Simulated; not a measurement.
All-electron atom: S I in [Ne] 3p4 4p2 (not the ground configuration). Method: non-relativistic Kohn-Sham, LDA (Slater exchange, Perdew-Wang correlation), spin-polarised, spherical densities, point nucleus; open shells are filled with parallel spins first; computed with a radial shooting solver on a logarithmic mesh with Libxc functionals.

Radial electron density D(r) = 4 pi r^2 rho(r):

| r (bohr) | D(r) (e/bohr) | spin D(r) |
|---|---|---|
| 0.004158 | 0.5015 | -0.0000507 |
| 0.004764 | 0.6456 | -0.0000648 |
| 0.005502 | 0.8410 | -0.0000835 |
| 0.006303 | 1.076 | -0.000105 |
| 0.00728 | 1.391 | -0.000134 |
| 0.00834 | 1.765 | -0.000165 |
| 0.009632 | 2.259 | -0.000203 |
| 0.01104 | 2.835 | -0.000242 |
| 0.01274 | 3.581 | -0.000282 |
| 0.0146 | 4.430 | -0.000310 |
| 0.01686 | 5.498 | -0.000314 |
| 0.01932 | 6.675 | -0.000269 |
| 0.02213 | 8.012 | -0.000136 |
| 0.02556 | 9.585 | 0.000175 |
| 0.02929 | 11.18 | 0.000736 |
| 0.03382 | 12.93 | 0.00179 |
| 0.03875 | 14.54 | 0.00348 |
| 0.04475 | 16.07 | 0.00640 |
| 0.05127 | 17.23 | 0.0108 |
| 0.05921 | 18.01 | 0.0178 |
| 0.06784 | 18.21 | 0.0278 |
| 0.07834 | 17.81 | 0.0430 |
| 0.08975 | 16.90 | 0.0631 |
| 0.1037 | 15.53 | 0.0918 |
| 0.1188 | 14.13 | 0.127 |
| 0.1361 | 12.94 | 0.169 |
| 0.1571 | 12.26 | 0.220 |
| 0.18 | 12.39 | 0.269 |
| 0.2079 | 13.33 | 0.315 |
| 0.2382 | 14.75 | 0.343 |
| 0.2751 | 16.32 | 0.345 |
| 0.3152 | 17.30 | 0.311 |
| 0.364 | 17.30 | 0.238 |
| 0.417 | 16.10 | 0.145 |
| 0.4816 | 13.68 | 0.0472 |
| 0.5517 | 10.74 | -0.00571 |
| 0.6321 | 7.753 | 0.0195 |
| 0.73 | 5.134 | 0.163 |
| 0.8364 | 3.510 | 0.413 |
| 0.9659 | 2.714 | 0.760 |
| 1.107 | 2.589 | 1.09 |
| 1.278 | 2.719 | 1.35 |
| 1.464 | 2.758 | 1.43 |
| 1.691 | 2.523 | 1.30 |
| 1.937 | 2.051 | 1.03 |
| 2.237 | 1.442 | 0.708 |
| 2.563 | 0.9338 | 0.463 |
| 2.96 | 0.5856 | 0.334 |
| 3.392 | 0.4469 | 0.328 |
| 3.886 | 0.4318 | 0.384 |
| 4.488 | 0.4579 | 0.443 |
| 5.141 | 0.4534 | 0.449 |
| 5.938 | 0.3883 | 0.388 |
| 6.803 | 0.2847 | 0.285 |
| 7.856 | 0.1691 | 0.169 |
| 9.001 | 0.08491 | 0.0849 |
| 10.39 | 0.03265 | 0.0326 |
| 11.91 | 0.01052 | 0.0105 |
| 13.75 | 0.002442 | 0.00244 |
| 15.76 | 0.0004722 | 0.000472 |

D(r) has 4 maxima, at r = 0.0668, 0.339, 1.41, 4.75 bohr, and minima at 0.165, 1.07, 3.70 bohr, inside which lie 2.19, 10.45, 14.23 electrons.

Run time: the calculation behind this took 0.09 s (wall time) on one thread (processor not recorded).
